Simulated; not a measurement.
Reactions of `FC[SiH2]I`.

Computed with an electronic-structure code on PBE0-D4/def2-TZVP structures; ΔE is electronic, products minus reactants. CCSD(T)/CBS adds triple-zeta CCSD(T) − MP2 to the extrapolated MP2 energy (def2 sets, frozen cores). This one scheme is used for every species. def2 core potentials past Kr. For Br, I outer-core shells are correlated without core-valence functions, which leaves a few kJ/mol of doubt a bond. Scalar relativity is left out up to krypton. Each species was taken in one conformer, which may not be the lowest.

```tsv
reaction	CCSD/CBS(def2) (kJ/mol)	CCSD(T)/CBS(def2) (kJ/mol)
`FC[SiH2]I` + NH₃ → `N[SiH2]CF` + HI	39	41
`FC[SiH2]I` + `CF` → `FC[SiH2]CF` + HI	108	108
`FC[SiH2]I` + `CBS` → `CBSCF` + `[SiH3]I`	24	22
`FC[SiH2]I` + HBr → `FC[SiH2]Br` + HI	-11	-10
`FC[SiH2]I` + `CSS` → `CSSCF` + `[SiH3]I`	8	6
```

Largest T1 diagnostic: 0.013, for `CBS`.

Wall-clock times of runs on species here: PBE0-D4/def2-TZVP vibrational analysis (9 runs), 3.5 s to 2.2 min each. They ran on 2 to 4 threads of various AMD EPYC and Arm Neoverse processors (where recorded). Some shared hosts; development build.
